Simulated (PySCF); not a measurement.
## [W(SCN)(CO)5]-: computed shieldings and shifts

[W(SCN)(CO)5]-, [C6NO5SW]-, point group Cs.

Geometry:
| atom | x (Å) | y (Å) | z (Å) |
| --- | --- | --- | --- |
| W1 | -0.215 | -0.216 | -0.299 |
| S2 | -0.271 | -0.247 | 2.334 |
| C3 | 0.882 | 0.894 | 2.760 |
| N4 | 1.679 | 1.681 | 3.097 |
| C5 | -0.207 | -0.223 | -2.279 |
| O6 | -0.204 | -0.229 | -3.442 |
| C7 | 1.849 | -0.221 | -0.239 |
| O8 | 2.996 | -0.232 | -0.226 |
| C9 | -2.267 | -0.207 | -0.291 |
| O10 | -3.418 | -0.200 | -0.303 |
| C11 | -0.204 | 1.848 | -0.257 |
| O12 | -0.205 | 2.995 | -0.256 |
| C13 | -0.218 | -2.268 | -0.276 |
| O14 | -0.216 | -3.419 | -0.280 |

Total charge -1.

GIAO calculations in PySCF on the PBE0-D3(BJ)/def2-SVP structure: isolated species, scalar relativity only through the core potential, equivalent atoms averaged; basis pcSseg-1 (def2-TZVP on W).

Q: Give the isotropic shieldings (ppm) with B3LYP, PBE0.

A: 
```
             atoms            environment  B3LYP   PBE0
                S2  sulfur bonded to C, W    801    823
                O6     oxygen bonded to C  -69.7  -66.1
    O8/O10/O12/O14     oxygen bonded to C  -68.3  -67.3
                N4   nitrogen bonded to C  -21.9  -17.7
                C5  carbon bonded to O, W  -46.2  -40.0
     C7/C9/C11/C13  carbon bonded to O, W  -37.7  -32.8
                C3  carbon bonded to N, S   48.7   53.0
HOMO–LUMO gap (eV)                      –   3.56   3.93
```

Q: And the chemical shifts, against references computed in the same way?

A: 
```tsv
atoms	nucleus, reference	B3LYP	PBE0
S2	33S, CS2	-316	-328
O6	17O, H2O	403.8	400.7
O8/O10/O12/O14	17O, H2O	402.4	401.8
N4	15N, NH3	285.5	283.4
C5	13C, TMS	225.5	224.4
C7/C9/C11/C13	13C, TMS	217.0	217.2
C3	13C, TMS	130.5	131.4
```

Q: Which part of the shielding of S2 depends on the functional?

A: Diamagnetic: B3LYP 1056, PBE0 1055 ppm; paramagnetic: B3LYP -255, PBE0 -232 ppm. The diamagnetic part, set mainly by inner electrons, hardly moves; the paramagnetic part goes with low-lying magnetically allowed excitations and carries the spread.

W is described by an effective core potential, so it has no shielding of its own here; spin–orbit effects on the atoms bonded to it, which can be large, are absent, and the values of these neighbours are rough. Unscaled 17O shifts of doubly bonded oxygen tend to come out too high, by tens of ppm or more. Experimental scales use liquid or dissolved standards, which lie at an offset from isolated NH3 (liquid NH3: subtract about 20 ppm) and H2O (liquid H2O: subtract about 36 ppm). Unscaled 15N shifts of sp2 nitrogen come out 20 to 40 ppm too high even then.

Wall times with 14 atoms in the input: B3LYP/pcSseg-1 W:def2-TZVP NMR shielding, 87 s; PBE0/pcSseg-1 W:def2-TZVP NMR shielding, 2.1 min. They ran on one thread of Arm Neoverse V1. The times give a sense of scale, and aren't a controlled comparison. The hosts were shared with other jobs, which can slow a run.
